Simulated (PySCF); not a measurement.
**A series of derivatives of C[Si]([SiH3])([SiH3])[SiH3]**

Parent skeleton `[CH3:1][Si:2]([SiH3:3])([SiH3:4])[SiH3:5]`; one hydrogen on atom 3 is replaced by X. Hydrogens on one atom are averaged.

Level of theory: σ from GIAO-PBE0/pcSseg-1, structure optimised with GFN2-xTB, in PySCF 2.14 (no solvent, non-relativistic, single conformer, rapidly exchanging positions averaged).

References, each an isolated molecule treated in the same way: 13C, 29Si, 1H vs TMS.

Question: Give δ (ppm) for X = PH2, CHO, C2H5, NHCH3, N=CH2, CH2Cl.

Answer: 
```
    X                          SMILES    C1     Si2    Si3  Si4/Si5  H(C1)  H(Si3)  H(Si4)/H(Si5)
  PH2    C[Si]([SiH3])([SiH3])[SiH2]P  -4.5   -92.5  -82.5   -108.5   0.36    4.32           3.56
  CHO  C[Si]([SiH3])([SiH3])[SiH2]C=O  -6.8   -99.6  -65.6   -103.6   0.27    4.40           3.74
 C2H5   CC[SiH2][Si](C)([SiH3])[SiH3]  -6.2   -99.4  -60.3   -110.5   0.31    3.87           3.52
NHCH3   CN[SiH2][Si](C)([SiH3])[SiH3]  -7.6  -100.1  -40.3   -109.7   0.20    5.04           3.56
N=CH2  C=N[SiH2][Si](C)([SiH3])[SiH3]  -7.2   -93.6  -43.8   -110.2   0.27    5.47           3.54
CH2Cl  C[Si]([SiH3])([SiH3])[SiH2]CCl  -6.6   -95.9  -54.1   -104.3   0.28    4.30           3.65
```

Question: Which position responds most, and to which substituents?

Answer: Si3: from -82.5 ppm with PH2 to -40.3 ppm with NHCH3.

Timing: 6 timed runs behind this (PBE0/pcSseg-1 NMR shielding; inputs of 19 to 23 atoms) took 46 s to 1.7 min of wall time each (median 70 s), on one thread of Arm Neoverse N1 or Arm Neoverse V1. The hosts were shared with other jobs.
